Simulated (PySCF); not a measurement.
B3LYP has the VWN-RPA correlation part, as in Gaussian. Delta-SCF ions had no search for a lower state. Excitations are Tamm–Dancoff values on a coarser integration grid. The basis has no diffuse functions, so Rydberg states are missing or too high.

# C2H7BO, SMILES `OB(C)C` (C–B–O–H torsion 2°) (charge 0, multiplicity 1)

Computed with PySCF with B3LYP-D3(BJ)/def2-TZVP // PBE0-D4/def2-TZVP.

```
Property                                                            Result
-------------------------------------------  -----------------------------
HOMO                                                              -8.21 eV
dipole moment                                                    0.297 e·Å
HOMO–LUMO gap                                                      8.55 eV
LUMO                                                               0.34 eV
S1 excitation (TDA)                                                7.18 eV
S1 oscillator strength                                               0.000
brightest of the four lowest singlets (TDA)                        7.55 eV
T1 excitation (TDA)                                                6.68 eV
S1–T1 gap (TDA)                                                    0.51 eV
vertical ionisation energy (Delta-SCF)                            10.66 eV
total energy                                                  -180.6657 Ha
cost                                         very roughly 2.3 core-minutes
```

```xyz
11

C     -1.2466    -0.3608     0.4037
B      0.0307     0.3333    -0.2042
C      1.4654    -0.2847    -0.0561
O     -0.0667     1.5063    -0.8929
H     -1.4969    -1.2414    -0.2003
H     -1.0603    -0.7378     1.4134
H     -2.1370     0.2746     0.4361
H      2.2013     0.1866    -0.7098
H      1.8084    -0.1570     0.9779
H      1.4667    -1.3637    -0.2372
H     -0.9649     1.8447    -0.9306
```
Charge 0, spin multiplicity 1.
